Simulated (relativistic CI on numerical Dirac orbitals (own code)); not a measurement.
# Sensitivity of the levels of Cf45+ to α and to the nuclear radius

These numbers are calculated, not measured: Dirac-Coulomb-Breit CI, orbitals from a KLI potential per configuration, derivatives by finite differences, unscaled Slater integrals, QED left out (own radial code, finite nucleus).

Configurations in the expansion (outside the closed core [Kr] 4d10): 4f7.

With x = (α/α₀)² − 1 an excitation energy changes as ω = ω₀ + qx; K = 2q/ω₀ is the relative enhancement. Terms are leading LS components, so labels can repeat. The field-shift factor is F = δν/δ⟨r²⟩ for the transition from the lowest level.

Lowest level 4f7 4D°_7/2.

```tsv
Level	ω₀ (cm⁻¹)	q (cm⁻¹)	F (GHz/fm²)
4f7 8S°_7/2	97505	124600	18.1
4f7 4D°_5/2	152933	123900	19.7
4f7 4H°_9/2	154222	115600	18.8
4f7 4K°_17/2	166870	111900	19.2
4f7 4H°_7/2	180873	145500	23.3
4f7 4H°_11/2	185114	123000	20.8
4f7 4H°_13/2	192002	120200	20.8
4f7 6P°_3/2	192795	150100	24.1
4f7 4G°_9/2	204416	124800	21.6
4f7 4K°_15/2	210770	134700	23.2
4f7 4H°_11/2	232052	128700	23
4f7 4D°_5/2	232452	145400	24.8
4f7 8S°_7/2	236867	222400	34.2
4f7 4H°_13/2	248489	127400	23.4
4f7 4G°_7/2	258654	143800	25.5
4f7 4D°_3/2	260305	156000	26.9
4f7 6D°_9/2	275125	241100	37.8
4f7 4D°_1/2	280329	154300	27.4
4f7 6I°_17/2	285739	250400	39.5
4f7 2G°_9/2	287145	152000	27.4
4f7 6P°_5/2	293201	253800	39.7
4f7 6I°_11/2	295055	254000	40
4f7 6D°_7/2	300923	265500	41.5
```

At this charge energies of transitions that change n are usually good to better than 1 %, and those within a shell (Δn = 0) to a few per cent.

Problem. Which transition from the lowest level has the largest |K|?

Solution. 4f7 8S°_7/2 at 97505 cm⁻¹, K = 2.56.
